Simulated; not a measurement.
Reactions of `B[CH](C)[GeH3]`.

Gas-phase electronic energies from the program, PBE0-D4/def2-TZVP geometries. CCSD(T)/CBS adds triple-zeta CCSD(T) − MP2 to the extrapolated MP2 energy (def2 sets, frozen cores). This one scheme is used for every species, atoms too. Functionals use def2-TZVPP. No spin–orbit coupling; open shells (•) take unrestricted orbitals. Spin–orbit coupling would lower the free atoms: a little for B, C; clearly for Ge. Bonds to Br, Ge, Se are less sure, by a few kJ/mol each and by 10 to 20 or more in all where they break to atoms, as the def2 sets lack core-valence functions. Scalar relativity is left out up to krypton. One conformer a species, not always the lowest.

| reaction | CCSD(T)/CBS(def2) (kcal/mol) |
| --- | --- |
| `B[CH](C)[GeH3]` + H₂O → `B[CH](O)[GeH3]` + CH₄ | ? |
| `B[CH](C)[GeH3]` → `CC[BH][GeH3]` | 2.4 |
| `B[CH](C)[GeH3]` + H–F → `BC(C)F` + GeH₄ | 22.6 |
| `B[CH](C)[GeH3]` → B• + 2 C• + Ge• + 9 H• | 1065.9 |
| `B[CH](C)[GeH3]` + `C=C(F)[SiH3]` → `C=[C]([SiH3])[GeH3]` + `BC(C)F` | 4.3 |
| `B[CH](C)[GeH3]` → `B[CH2][GeH3]` + `[CH2]` (triplet) | 102.1 |
| `B[CH](C)[GeH3]` + HBr → `C[CH]([GeH3])Br` + BH₃ | 17.9 |
| `B[CH](C)[GeH3]` + `O[SiH2][GeH3]` → `BO[SiH2][GeH3]` + `C[CH2][GeH3]` | ? |
| `B[CH](C)[GeH3]` + H₂Se → `BC(C)[SeH]` + GeH₄ | 11.3 |
| `B[CH](C)[GeH3]` + `C[SiH2]N[SiH3]` → `BN([SiH3])[SiH2]C` + `C[CH2][GeH3]` | ? |

(1) Fill in the missing values. (An estimate is asked.)

Largest T1 diagnostic: 0.014, for B•.

Results:

(1) The program gave: `B[CH](C)[GeH3]` + H₂O → `B[CH](O)[GeH3]` + CH₄: +14.2 kcal/mol; `B[CH](C)[GeH3]` + `O[SiH2][GeH3]` → `BO[SiH2][GeH3]` + `C[CH2][GeH3]`: -28.2 kcal/mol; `B[CH](C)[GeH3]` + `C[SiH2]N[SiH3]` → `BN([SiH3])[SiH2]C` + `C[CH2][GeH3]`: -25.4 kcal/mol.

Wall-clock times of runs on species here (2 to 15 atoms): PBE0-D4/def2-TZVPP single point (22 runs), 0.15 to 7 s each on 2 to 4 threads, plus one NVIDIA H100 GPU for one of the runs; PBE0-D4/def2-TZVP vibrational analysis (16 runs), 0.8 s to 3.3 min each on 2 to 4 threads, plus one NVIDIA H100 GPU for one of the runs. They ran on various AMD EPYC, Arm Neoverse and Intel Xeon processors (where recorded). Some hosts and some GPUs were shared with other jobs. The program was a development build.
